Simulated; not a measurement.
Born–Oppenheimer molecular dynamics of BClFH3O (7 atoms, charge 0, multiplicity 1). It starts at the highest image of a converged band. Of that band: The profile has 2 maxima (images 2, 5) with wells between them (image 3): this band takes more than one step, which may be the mechanism or a detour left from its start path. A structure lower than the first end lies on the path between it and the top, so the climb from that side starts below the end, which may itself be a saddle point or a shallow side well. Neighbouring images differ by up to 2.0 eV, so the band resolves the path poorly. A vibrational analysis at the climbing image gives one clearly imaginary mode, 1198i cm⁻¹: a first-order saddle point.

The calculation used RKS B3LYP-D4/def2-SVP.

```json
{"ensemble": "NVE (velocity Verlet)", "time step": "0.5 fs", "steps asked": "200", "starting velocities drawn for": "300 K", "seed": "9848"}
```

First frame:

```xyz
7
Properties=species:S:1:pos:R:3
B -0.020 0.227 0.072
F 0.206 -0.005 1.685
Cl 1.377 -0.440 -0.827
O -1.305 -0.026 -0.281
H -1.402 -0.761 -0.899
H 0.148 1.541 0.320
H 0.224 1.080 1.253
```

(1) What does the run give?

(2) What happens to the structure?

(3) How do temperature and energy run in time?

Answers

(1) All steps were run.

```json
{
 "steps done": "200",
 "time covered": "100 fs",
 "mean temperature over the second half": "1325 K",
 "spread of the potential energy over the second half": "9.1 meV per atom",
 "mean potential energy of the second half above the start": "-94.6 meV per atom"
}
```

The conserved energy stayed within 0.12 meV per atom of its start (net change -0.068 meV per atom), so the integration is sound. The kinetic energy rose, since the run started high on the potential surface and went downhill. It ends in pieces (BClH2O + FH), so much of that is their flight and rotation, not heat. A run of 0.1 ps of so small a system gives no equilibrium averages. The orbitals stay closed-shell, which can raise the energy where a bond breaks towards radicals; this wasn't checked here.

(2) Between its relaxed ends the band would form B1–H6, F2–H7 and break B1–F2, H6–H7. These pairs go: B1–H6 1.35 → 1.20 Å, F2–H7 1.17 → 0.93 Å, B1–F2 1.65 → 4.37 Å, H6–H7 1.04 → 5.00 Å. In the last frame they stand as after the step (other bonds may differ from the relaxed reactants and products). It ends as BClH2O + FH. Pairs count as bonded within 1.25 times the sum of covalent radii (0.12 Å more for H–H). Another seed would give other details.

(3) 
```csv
time (fs),T (K),potential energy less start (eV),conserved less start (meV/atom)
0,300,0.000,0.00
3,220,0.052,0.04
6,106,0.126,0.08
9,107,0.125,0.04
12,177,0.080,0.04
15,279,0.014,0.06
18,439,-0.090,0.07
21,747,-0.289,-0.03
24,980,-0.439,0.03
27,1149,-0.548,0.05
30,1176,-0.566,-0.01
33,1199,-0.581,0.02
36,1257,-0.618,0.09
39,1286,-0.637,0.01
42,1277,-0.632,-0.02
45,1281,-0.634,0.06
48,1349,-0.677,0.07
51,1487,-0.768,-0.04
54,1490,-0.769,-0.01
57,1439,-0.736,0.06
60,1426,-0.728,0.06
63,1403,-0.713,-0.02
66,1297,-0.644,0.02
69,1254,-0.616,0.08
72,1295,-0.643,0.05
75,1361,-0.686,-0.05
78,1292,-0.641,0.00
81,1185,-0.571,0.08
84,1189,-0.574,0.02
87,1232,-0.603,-0.05
90,1202,-0.583,0.04
93,1223,-0.596,0.11
96,1359,-0.685,-0.02
99,1432,-0.732,-0.04
```

The run took 3.8 min on 2 threads of Arm Neoverse V2, with other jobs on the host, peak memory 0.16 GiB.
